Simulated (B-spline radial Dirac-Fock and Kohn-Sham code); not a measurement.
X-ray emission lines of Rn⁷³⁺

System: radon as Rn⁷³⁺ in the configuration [Ne] 3s2 3p1.

These are calculated numbers from an atomic code on a B-spline grid; the model is Dirac-Fock (average of configuration) total-energy differences with a finite nucleus, the Breit interaction including its frequency dependence, and self-energy and vacuum-polarisation corrections. A line energy is the difference of two single-hole energies; the list is a selection of electric-dipole transitions between resolved j subshells. Correlation and solid-state effects are left out.

```tsv
line	energy (eV)	wavelength (Å)
Kα1 (K-L3)	84167.4	0.14731
Kα2 (K-L2)	81370.0	0.15237
Lη (L2-M1)	13963.7	0.88790
Lℓ (L3-M1)	11166.3	1.1103
```
